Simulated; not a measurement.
Stepwise reaction of `C[Si](C)(F)F` with ammonia, as a gas-phase model of exchange steps in deposition or etching. ΔE in kJ/mol; ΔG adds harmonic PBE0-D4 terms to CCSD(T)/CBS, at 1 bar.

Gas-phase electronic energies from the program, PBE0-D4/def2-TZVP geometries. CCSD(T)/CBS is the MP2 limit (def2-TZVPP, def2-QZVPP) plus CCSD(T) − MP2 in def2-TZVPP, frozen cores. This one scheme is used for every species. Functionals use def2-TZVPP. B3LYP here is the variant with VWN-RPA as its local correlation; programs differ in this. Each species was taken in one conformer, which may not be the lowest.

```
step                                     reaction  PBE-D4  B3LYP-D4  ωB97M-V  CCSD(T)/CBS  ΔG(600 K)
   1  `C[Si](C)(F)F` + NH₃ → `C[Si](C)(N)F` + H–F    88.1      93.6     92.7         90.1       85.4
```

Task: Give the row of step 2, `C[Si](C)(N)F` + NH₃ → `C[Si](C)(N)N` + H–F. (Estimate.)

Result: the program gave:
```csv
step,reaction,PBE-D4,B3LYP-D4,ωB97M-V,CCSD(T)/CBS,ΔG(600 K)
2,`C[Si](C)(N)F` + NH₃ → `C[Si](C)(N)N` + H–F,100.9,106.2,105.8,100.5,102.4
```

Task: By hand: ΔE of the 2 steps together at CCSD(T)/CBS.

Result: (90.1) + (100.5) = 190.6 kJ/mol, or 95.3 kJ/mol a step.

In ΔE each step is higher than the one before. All are uphill at CCSD(T)/CBS. ΔG lies between 85.4 and 102.4 kJ/mol a step. PBE-D4 differs from CCSD(T)/CBS by -2.0 to 0.4 kJ/mol a step. Isolated molecules leave out the surface, adducts and barriers. Largest T1 diagnostic: 0.011.

Wall-clock times of runs on species here (2 to 15 atoms): PBE-D4/def2-TZVPP single point (5 runs), 0.2 to 2.4 s each; B97M-V/def2-TZVPP single point (5 runs), 0.45 to 8 s each; PBE0-D4/def2-TZVP relaxation (5 runs), 0.76 to 46 s each; CCSD(T)/def2-TZVPP single point (5 runs), 0.25 s to 3 min each. They ran on 2 to 4 threads of various AMD EPYC, Arm Neoverse and Intel Xeon processors (where recorded). Some hosts were shared, so the times are rough. The program was a development build.
